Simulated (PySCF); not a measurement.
# A series of derivatives of C[SiH2]OC=CF

Parent skeleton `[CH3:1][SiH2:2][O:3][CH:4]=[CH:5][F:6]`; one hydrogen on atom 1 is replaced by X. Hydrogens on one atom are averaged.

PySCF calculation with PBE0/pcSseg-1 with gauge-including orbitals and GFN2-xTB geometry; rapidly exchanging positions averaged, one computed conformer, non-relativistic, in vacuum.

Referencing at the same level of theory: ¹³C and ²⁹Si and ¹H vs TMS; ¹⁷O against H2O; CFCl3 for ¹⁹F.

Parent (X = H): C1 -2.7, Si2 -12.7, O3 60.7, C4 138.6, C5 153.5, F6 -189.6, H(C1) 0.35, H(Si2) 5.06, H(C4) 7.04 ppm. Effects are Δδ = δ(X) − δ(H), positive for deshielding.

Known members:
```tsv
X	C1	Si2	O3	C4	C5	F6	H(C1)	H(Si2)	H(C4)
CH2OH	+24.5	+0.2	+24.7	-4.1	-10.2	+0.7	+0.85	+0.21	-1.20
cBu	+31.6	-4.2	+19.0	-4.1	-9.7	+2.5	+0.43	+0.10	-1.17
CF3	+29.2	-3.3	+24.3	-4.0	-8.6	+7.6	+1.71	+0.24	-1.05
vinyl	+29.4	+4.1	-1.9	+0.2	+0.2	+1.1	+1.45	-0.06	-0.01
iPr	+30.3	-11.8	-2.3	+3.7	-6.2	-5.1	+1.12	+0.11	+0.10
```

Four more derivatives gave (Δδ, ppm):
```json
{"compound": "1", "C1": "+40.7", "Si2": "-7.3", "O3": "+0.9", "C4": "+3.0", "C5": "-5.8", "F6": "-2.3", "H(C1)": "+2.37", "H(Si2)": "-0.09", "H(C4)": "+0.11"}
{"compound": "2", "C1": "+32.8", "Si2": "-6.1", "O3": "+1.8", "C4": "+3.4", "C5": "-6.0", "F6": "-3.9", "H(C1)": "+1.89", "H(Si2)": "-0.10", "H(C4)": "+0.12"}
{"compound": "3", "C1": "+79.3", "Si2": "-11.5", "O3": "-9.3", "C4": "-0.7", "C5": "+0.6", "F6": "+3.2", "H(C1)": "+4.75", "H(Si2)": "+0.04", "H(C4)": "-0.02"}
{"compound": "4", "C1": "+26.7", "Si2": "-0.8", "O3": "+21.7", "C4": "-6.4", "C5": "-10.6", "F6": "+19.6", "H(C1)": "+0.65", "H(Si2)": "+0.29", "H(C4)": "-1.26"}
```

Problem. Their substituents are COCH3, F, cPr, isopropenyl. Which is which?

Solution. 1: X = COCH3 (CC(=O)C[SiH2]O/C=C/F); 2: X = isopropenyl (C=C(C)C[SiH2]O/C=C/F); 3: X = F (F/C=C/O[SiH2]CF); 4: X = cPr (F/C=C\O[SiH2]CC1CC1).

Unscaled 19F shifts against computed CFCl3 carry errors that often reach 10 to 50 ppm. Experimental scales use liquid or dissolved standards, which lie at an offset from isolated H2O (liquid H2O: subtract about 36 ppm).

Timing: 10 timed runs behind this (PBE0/pcSseg-1 NMR shielding; inputs of 13 to 23 atoms) took 15 to 95 s of wall time each (median 34 s), on one thread of various AMD EPYC and Arm Neoverse processors. The hosts were shared with other jobs, which can slow a run.
